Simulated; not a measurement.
The structure below was handed to an optimiser as a first guess. [BFH]+ (intended: bonds B1–F2, B1–H3), all coordinates scaled by 0.88.

```xyz
3

B     -0.0070     0.0000    -0.0001
F      1.0464     0.0231     0.0116
H     -1.0394    -0.0231    -0.0116
```
Charge +1, spin multiplicity 1.

Task: Describe the outcome of relaxing it with PBE/6-31G, restricted.

Result: After 6 energy evaluations the energy has fallen by 233.5 kJ/mol and the intended bonds are there. The end point (C∞v): minimum.

Final geometry:
```xyz
3

B     -0.0257    -0.0005    -0.0003
F      1.2378     0.0274     0.0137
H     -1.2121    -0.0269    -0.0135
```

Bonds are judged by distance (1.2 times the sum of covalent radii, 1.32 for bridging hydrogen, 1.5 where pieces are held stiffly; atoms across a flat four-ring of two O, N, S or halogen bridges, and doubly bridged s-block atoms, are not joined).
